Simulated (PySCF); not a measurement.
A survey of ²⁹Si NMR shifts

Computational details: geometry from GFN2-xTB, shielding tensors at PBE0/pcSseg-1 (GIAO), in PySCF 2.14.0 with density-fitted response routines (one computed conformer, no solvent model, no relativistic terms, one averaged value for each set of equivalent atoms).

Shieldings were converted by a linear fit to measured shifts: ²⁹Si (scatter 8.9 ppm rms, 25.8 ppm with the 6 outliers that the fit left out vs TMS, solution or neat liquid). Occasional misses reach two or three times the rms, and more in compound classes unlike the fitted ones.

Q: Give the ²⁹Si shifts of `CNC(C)(C)[SiH2]N[SiH2]F`, `C[C@H](C=O)O[SiH2]N(C)[SiH3]`, `CCOCC(=O)[Si@H](N)[SiH3]`, `CCO[Si@@H](O)[C@H]1C[SiH2]N1`, `F[C@@H]1C[C@H]([SiH3])[Si@@H](S[SiH3])C1`, `C=C1CC[SiH2]O[SiH2][SiH2]1`, `C[Si@@H]([SiH3])COCC(N)=O`, `CC[C@@H]1[SiH2][Si@H](S[SiH3])[C@@H]1F`, `C=C1C[SiH2]O[Si@H](C)[SiH2]1`, `C[SiH2]O[Si@@H](O)[C@H]1CCN1`.

A: 
```tsv
compound	environment	δ (ppm)
[CH3:1][NH:2][C:3]([CH3:4])([CH3:5])[SiH2:6][NH:7][SiH2:8][F:9]	Si8: silicon bonded to F, N, 2 H	-18.6
[CH3:1][NH:2][C:3]([CH3:4])([CH3:5])[SiH2:6][NH:7][SiH2:8][F:9]	Si6: silicon bonded to C, N, 2 H	-26.0
[CH3:1][C@H:2]([CH:3]=[O:4])[O:5][SiH2:6][N:7]([CH3:8])[SiH3:9]	Si6: silicon bonded to N, O, 2 H	-39.9
[CH3:1][C@H:2]([CH:3]=[O:4])[O:5][SiH2:6][N:7]([CH3:8])[SiH3:9]	Si9: silicon bonded to N, 3 H	-51.9
[CH3:1][CH2:2][O:3][CH2:4][C:5](=[O:6])[Si@H:7]([NH2:8])[SiH3:9]	Si7: silicon bonded to C, N, Si, H	-49.3
[CH3:1][CH2:2][O:3][CH2:4][C:5](=[O:6])[Si@H:7]([NH2:8])[SiH3:9]	Si9: silicon bonded to Si, 3 H	-100.4
[CH3:1][CH2:2][O:3][Si@@H:4]([OH:5])[C@H:6]1[CH2:7][SiH2:8][NH:9]1	Si8: silicon bonded to C, N, 2 H, in a 4-membered ring	-19.3
[CH3:1][CH2:2][O:3][Si@@H:4]([OH:5])[C@H:6]1[CH2:7][SiH2:8][NH:9]1	Si4: silicon bonded to C, 2 O, H	-30.2
[F:1][C@@H:2]1[CH2:3][C@H:4]([SiH3:5])[Si@@H:6]([S:7][SiH3:8])[CH2:9]1	Si6: silicon bonded to 2 C, S, H, in a 5-membered ring	9.3
[F:1][C@@H:2]1[CH2:3][C@H:4]([SiH3:5])[Si@@H:6]([S:7][SiH3:8])[CH2:9]1	Si8: silicon bonded to S, 3 H	-54.7
[F:1][C@@H:2]1[CH2:3][C@H:4]([SiH3:5])[Si@@H:6]([S:7][SiH3:8])[CH2:9]1	Si5: silicon bonded to C, 3 H	-58.3
[CH2:1]=[C:2]1[CH2:3][CH2:4][SiH2:5][O:6][SiH2:7][SiH2:8]1	Si5: silicon bonded to C, O, 2 H, in a 7-membered ring	-22.8
[CH2:1]=[C:2]1[CH2:3][CH2:4][SiH2:5][O:6][SiH2:7][SiH2:8]1	Si7: silicon bonded to O, Si, 2 H, in a 7-membered ring	-30.6
[CH2:1]=[C:2]1[CH2:3][CH2:4][SiH2:5][O:6][SiH2:7][SiH2:8]1	Si8: silicon bonded to C, Si, 2 H, in a 7-membered ring	-71.3
[CH3:1][Si@@H:2]([SiH3:3])[CH2:4][O:5][CH2:6][C:7]([NH2:8])=[O:9]	Si2: silicon bonded to 2 C, Si, H	-40.1
[CH3:1][Si@@H:2]([SiH3:3])[CH2:4][O:5][CH2:6][C:7]([NH2:8])=[O:9]	Si3: silicon bonded to Si, 3 H	-104.0
[CH3:1][CH2:2][C@@H:3]1[SiH2:4][Si@H:5]([S:6][SiH3:7])[C@@H:8]1[F:9]	Si5: silicon bonded to C, S, Si, H, in a 4-membered ring	-18.3
[CH3:1][CH2:2][C@@H:3]1[SiH2:4][Si@H:5]([S:6][SiH3:7])[C@@H:8]1[F:9]	Si4: silicon bonded to C, Si, 2 H, in a 4-membered ring	-39.6
[CH3:1][CH2:2][C@@H:3]1[SiH2:4][Si@H:5]([S:6][SiH3:7])[C@@H:8]1[F:9]	Si7: silicon bonded to S, 3 H	-51.7
[CH2:1]=[C:2]1[CH2:3][SiH2:4][O:5][Si@H:6]([CH3:7])[SiH2:8]1	Si6: silicon bonded to C, O, Si, H, in a 6-membered ring	-8.9
[CH2:1]=[C:2]1[CH2:3][SiH2:4][O:5][Si@H:6]([CH3:7])[SiH2:8]1	Si4: silicon bonded to C, O, 2 H, in a 6-membered ring	-21.4
[CH2:1]=[C:2]1[CH2:3][SiH2:4][O:5][Si@H:6]([CH3:7])[SiH2:8]1	Si8: silicon bonded to C, Si, 2 H, in a 6-membered ring	-67.1
[CH3:1][SiH2:2][O:3][Si@@H:4]([OH:5])[C@H:6]1[CH2:7][CH2:8][NH:9]1	Si2: silicon bonded to C, O, 2 H	-24.2
[CH3:1][SiH2:2][O:3][Si@@H:4]([OH:5])[C@H:6]1[CH2:7][CH2:8][NH:9]1	Si4: silicon bonded to C, 2 O, H	-37.4
```

Cost: 10 timed runs behind this (PBE0/pcSseg-1 NMR shielding; inputs of 20 to 24 atoms) took 51 s to 2.2 min of wall time each (median 96 s), on one thread of various Arm Neoverse and Intel Xeon processors. The hosts were shared with other jobs, which can slow a run.
